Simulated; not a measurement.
`SC[O][SnH3]` + CH₃SH → `C[S][SnH3]` + `OCS`  (ligand exchange at the Sn–O bond)

Calculated with an electronic-structure code (gas phase, PBE0-D4/def2-TZVP geometries, no zero-point term in ΔE). CCSD(T)/CBS is the MP2 limit (def2-TZVPP, def2-QZVPP) plus CCSD(T) − MP2 in def2-TZVPP, frozen cores. This one scheme is used for every species. DFT in def2-TZVPP. def2 core potentials past Kr. For Sn outer-core shells are correlated without core-valence functions, which leaves a few kJ/mol of doubt a bond. One conformer a species, not always the lowest.

`SC[O][SnH3]`:

Z-matrix (Å, degrees):
```
C
O 1 1.377
S 1 1.827 2 114.9
H 1 1.100 2 113.2 3 117.9
H 1 1.093 2 109.0 3 -121.7
Sn 2 1.990 1 119.4 3 -45.8
H 3 1.344 1 96.2 2 -65.0
H 6 1.705 2 107.9 1 -37.8
H 6 1.701 2 109.8 1 86.5
H 6 1.704 2 100.3 1 -155.9
```

CH₃SH:

Cartesian coordinates in Å:
```
C -0.380 -0.134 0.281
S 0.576 0.999 -0.751
H -0.690 -1.017 -0.276
H -1.271 0.413 0.588
H 0.173 -0.426 1.173
H 1.592 0.165 -1.016
```

`C[S][SnH3]`:

Z-matrix (Å, degrees):
```
C
S 1 1.817
H 1 1.090 2 111.6
H 1 1.090 2 106.5 3 118.3
H 1 1.090 2 111.6 3 -123.3
Sn 2 2.394 1 99.5 3 61.6
H 6 1.709 2 108.9 1 -59.2
H 6 1.701 2 106.7 1 -179.7
H 6 1.709 2 108.9 1 59.7
```

`OCS`:

```xyz
7

O     1.041   -0.662    0.156
C     0.083    0.310   -0.181
S    -1.165    0.435    1.102
H     1.668   -0.729   -0.570
H     0.517    1.315   -0.240
H    -0.403    0.085   -1.136
H    -1.740   -0.755    0.869
```

```tsv
level	ΔE (eV)
PBE0	-0.27
SCS-MP2/def2-QZVPP	-0.18
```

**Question.** What does CCSD(T)/CBS give? (Estimate.)

**Answer.** Computed: -0.19 eV. The listed levels differ from it by -0.08, 0.01 eV.

Largest T1 diagnostic among the species: 0.014.

From PBE to PBE0 (25 % exact exchange), in def2-TZVPP and without D4, ΔE moves by −0.05 eV. In def2-TZVPP, CCSD(T) changes the Hartree–Fock value by +0.07 eV (the triples alone add +0.02 eV) and MP2 changes it by +0.05 eV.

CCSD(T)/CBS has its own doubt, a few kJ/mol and more with outer-core shells, so smaller differences from it don't rank the levels.

Wall-clock times of runs on species here (6 to 10 atoms): PBE0-D4/def2-TZVPP single point (4 runs), 0.35 to 4.6 s each on 2 to 4 threads; CCSD(T)/def2-QZVPP single point, 14 s on 4 threads; MP2/def2-QZVPP single point (3 runs), 7.5 to 27 s each on 2 to 4 threads; PBE0-D4/def2-TZVP relaxation (4 runs), 2.7 to 34 s each on 2 to 4 threads; PBE0-D4/def2-TZVP vibrational analysis (3 runs), 7.5 s to 2.9 min each on 2 to 4 threads; CCSD(T)/def2-TZVPP single point (4 runs), 1.4 s to 2.9 min each on 2 to 4 threads. They ran on various Arm Neoverse and Intel Xeon processors (where recorded). Some hosts were shared, so the times are rough. The program was a development build.
